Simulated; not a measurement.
Problem. Isoelectronic series with 55 electrons, each ion in its NIST ground configuration. Method: non-relativistic Kohn-Sham, TPSS, spin-polarised, spherical densities, point nucleus; open shells are filled with parallel spins first (spin-orbit coupling, left out, can overturn this in heavy ions); meta-GGA in the generalised Kohn-Sham scheme; computed with a radial shooting solver on a logarithmic mesh with Libxc functionals. Total energies (hartree) and screening constants sigma, defined by e = -(Z - sigma)^2 / (2 n^2) hartree (* marks an orbital that is empty in some or all of the ions):

ion        configuration  E (hartree)   4f up  5s down*  5s up*  4d down
Dy11+  [Kr] 4d10 4f7 5s2  -11609.6566  50.599    46.636  46.450   45.786
Lu16+      [Kr] 4d10 4f9  -13766.7189  50.307    46.212  46.103   45.721
Os21+      [Kr] 4d10 4f9  -16118.4892  49.645    45.676  45.584   45.304
Tl26+      [Kr] 4d10 4f9  -18663.3436  49.144    45.261  45.180   44.965
Pa36+      [Kr] 4d10 4f9  -24331.3490  48.434    44.659  44.590   44.458
Cm41+      [Kr] 4d10 4f9  -27454.2275  48.172    44.434  44.368   44.265
Md46+      [Kr] 4d10 4f9  -30769.5769  47.952    44.242  44.179   44.101

Estimate the row of Rn31+ ([Kr] 4d10 4f9).

Solution. E (hartree) -21401.0180; 4f up 48.751; 5s down* 44.930; 5s up* 44.855; 4d down 44.688.

Cost: 8 timed runs behind this took 0.24 to 0.31 s of wall time each (median 0.26 s), on one thread (processor not recorded).
